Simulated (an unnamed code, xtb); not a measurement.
One start, two levels: Ge3Se2, start arrangement: trigonal bipyramid, atoms in the order Se-Ge-Ge-Se-Ge.

```xyz
5

Se    -0.0765     1.0659    -0.9784
Ge    -1.1533    -0.3168     0.8179
Ge     1.2298    -0.7492     0.1606
Se     0.6359     1.3480     1.4189
Ge    -0.6359    -1.3480    -1.4189
```
Charge 0, spin multiplicity 1.

With GFN2-xTB in xtb 6.7.1 the first stationary point (first-order saddle, 66i cm⁻¹; Cs, probably held by the symmetry of the start) lies 45.5 kcal/mol below the start; after following the imaginary mode down by a further 5.84 kcal/mol, the atoms rearrange to a network that is three-dimensional, 7 bonds (2 Ge with 3 neighbours, 1 Ge with 4 neighbours, 2 Se with 2 neighbours), SMILES [Se]1[Ge]2=[Ge]3[Se][Ge]123; point group Cs.

### Question
What does B3LYP (VWN5)-D3(BJ)/def2-TZVP, restricted (unnamed code) give from the same start?

### Answer
A different structure: the first stationary point (minimum) lies 59.1 kcal/mol below the start; the atoms rearrange to a network that is three-dimensional, 8 bonds (1 Ge with 3 neighbours, 2 Ge with 4 neighbours, 1 Se with 2 neighbours, 1 Se with 3 neighbours); point group Cs.
Bond lengths (Å): Se1–Ge2 2.582, Se1–Ge3 2.582, Se1–Ge5 2.607, Ge2–Ge3 2.755, Ge2–Se4 2.421, Ge2–Ge5 2.586, Ge3–Se4 2.421, Ge3–Ge5 2.586; angles (°): Ge2–Se1–Ge3 64.5, Ge2–Se1–Ge5 59.8, Ge3–Se1–Ge5 59.8, Se1–Ge2–Ge3 57.8, Se1–Ge2–Se4 92.1, Se1–Ge2–Ge5 60.6, Ge3–Ge2–Se4 55.3, Ge3–Ge2–Ge5 57.8, Se4–Ge2–Ge5 112.1, Se1–Ge3–Ge2 57.8, Se1–Ge3–Se4 92.1, Se1–Ge3–Ge5 60.6, Ge2–Ge3–Se4 55.3, Ge2–Ge3–Ge5 57.8 (the first ones only). The multiplicity was held at 1; other spin states were not compared, and one may lie lower.
B3LYP (VWN5)-D3(BJ): Another start of this set ends 17.2 kcal/mol lower at this level (three-dimensional, 8 bonds (2 Ge with 3 neighbours, 1 Ge with 4 neighbours, 2 Se with 3 neighbours); C2v). Bonds are judged by distance (1.2 times the sum of covalent radii, 1.32 for bridging hydrogen, 1.5 where pieces are held stiffly; atoms across a flat four-ring of two O, N, S or halogen bridges, and doubly bridged s-block atoms, are not joined).
